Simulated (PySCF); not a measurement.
What settings do to a single point of [Yb(C4H4)2]−

The sound run of [Yb(C4H4)2]− (singlet in the valence; each metal's 4f electrons, 13 of them, lie in its core potential, out of spins and levels) uses PySCF 2.14.0, RKS BP86, Yb lcecp-1-SVP with ECP59, C def2-SVP, H def2-SVP; non-relativistic Hamiltonian with scalar-relativistic core potentials where named; density fitting; no spin-orbit coupling, grid (50, 194), threshold 1e-8 Eh and 55 cycles, at the relaxed geometry:

```xyz
17

Yb   -0.5659   -0.0338   -0.0067
C     0.9706    0.2913    2.0344
C    -0.2516    1.0174    2.2905
C    -1.0201   -0.2497    2.3801
C     0.2600   -0.9908    2.1034
H     1.9898    0.5857    1.7248
H    -0.5209    2.0880    2.3385
H    -1.8528   -0.5272    3.0493
H     0.5887   -2.0063    2.3775
C     1.0140   -0.2804   -2.0222
C    -0.2000   -1.0049   -2.3259
C    -0.9709    0.2624   -2.3955
C     0.2975    0.9984   -2.0681
H     2.0280   -0.5786   -1.6999
H    -0.4611   -2.0728   -2.4333
H    -1.7950    0.5564   -3.0682
H     0.6245    2.0289   -2.2788
```

There Yb1 has a Mulliken charge of 0.33 e and the dipole about the centre of mass is 2.56 D. Each run below changes one thing and starts from free metal ions and neutral atoms unless it says otherwise; with 55 cycles, smearing, a level shift and second-order steps follow where DIIS fails, and their cycles count. Energy shifts count from the sound run. On f atoms grids over 110 angular points are at least (60, 302).

```tsv
change	outcome	cycles	energy shift (eV)	largest force component (eV/Å)	charge on Yb1 (e)	dipole about the centre of mass (D)
grid (40, 110)	converged	12	-0.0154	0.04	0.33	2.56
H9 put 0.8 Å from Yb1, limit 97 cycles	converged	16	30.91	83.76	0.07	4.54
threshold 0.0001	converged	8	0.0002	0.02	0.32	2.52
start from a density of up to 30 smeared cycles (not counted)	converged	10	0.0000	0.01	0.33	2.56
```

Task: How does the run with this change end: cycle limit 5?

Result: outcome not converged, cycles 5.

Unsound on purpose, so not properties of the compound: H9 put 0.8 Å from Yb1, limit 97 cycles.

Forces carry noise of the integration grid, about 0.01 to 0.03 eV/Å.

No frequency check is given that shows the relaxed geometry to be a minimum, and it was reached by following one of several unstable modes of a saddle point. An lcecp potential fixes the number of 4f electrons, so in runs with it no electron can move into or out of that shell.

Time and hardware: 7 timed runs behind this (inputs of 17 atoms; 1 unconverged or failed) lasted 3.1 s to 4.5 min of wall time each (median 8.7 s), on 4 threads of Arm Neoverse V2. The hosts were shared with other jobs.
